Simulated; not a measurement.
Program: an electronic-structure code.

Input:

```yaml
crystal:
  periodic: [false, false, false]
  atoms:
    - { symbol: Si, position_ang: [-0.6407, -0.6201, -0.9304] }
    - { symbol: H, position_ang: [0.9343, -0.818, 0.0698] }
    - { symbol: H, position_ang: [-2.055, -0.4257, -1.4373] }
    - { symbol: H, position_ang: [-0.6918, -2.0854, -0.8452] }
    - { symbol: Si, position_ang: [0.5203, 0.794, -2.3289] }
    - { symbol: H, position_ang: [-0.253, 0.0701, 1.8] }
    - { symbol: "N", position_ang: [-1.2657, 0.1901, 0.9276] }
    - { symbol: H, position_ang: [1.1919, -0.6489, 1.004] }
    - { symbol: "N", position_ang: [0.9664, -0.2362, 2.2632] }
    - { symbol: H, position_ang: [0.7865, 0.0941, -3.5904] }
    - { symbol: H, position_ang: [1.8213, 1.2495, -1.827] }
    - { symbol: H, position_ang: [-0.2073, 2.0146, -2.7002] }
    - { symbol: H, position_ang: [-2.0743, -0.3177, 1.2536] }
    - { symbol: H, position_ang: [-1.5257, 1.1592, 0.8179] }
    - { symbol: H, position_ang: [0.981, -0.9731, 2.9511] }
    - { symbol: H, position_ang: [1.512, 0.5534, 2.5724] }
magnetization:
  spin_polarized: true
basis:
  gaussian: { orbitals: STO-3G }
hamiltonian:
  xc: hf
md:
  timestep: 0.5
  n_steps: 25
  ensemble: nve
  temperature: 300.0
  initial_velocities: maxwell_boltzmann
  seed: 842009
  friction: 0.01
```

Command:

```bash
$ dft run input.yaml --threads 1 --pin off --max-ram 2048MiB --backend cpu --events-out ev --progress --plain --runs-dir out
```

Task: What happens when this is run?

Result: The program refused the input.

```
Error: invalid value for `md.friction`: only applies to ensemble: nvt_langevin or npt_langevin — drop it or switch ensemble
```

The run behind this (16 atoms in its input) lasted 0.13 s of wall time on one thread of Intel Xeon at 2.5 GHz (Skylake/Cascade Lake). The host was shared with other jobs. The program was a development build.
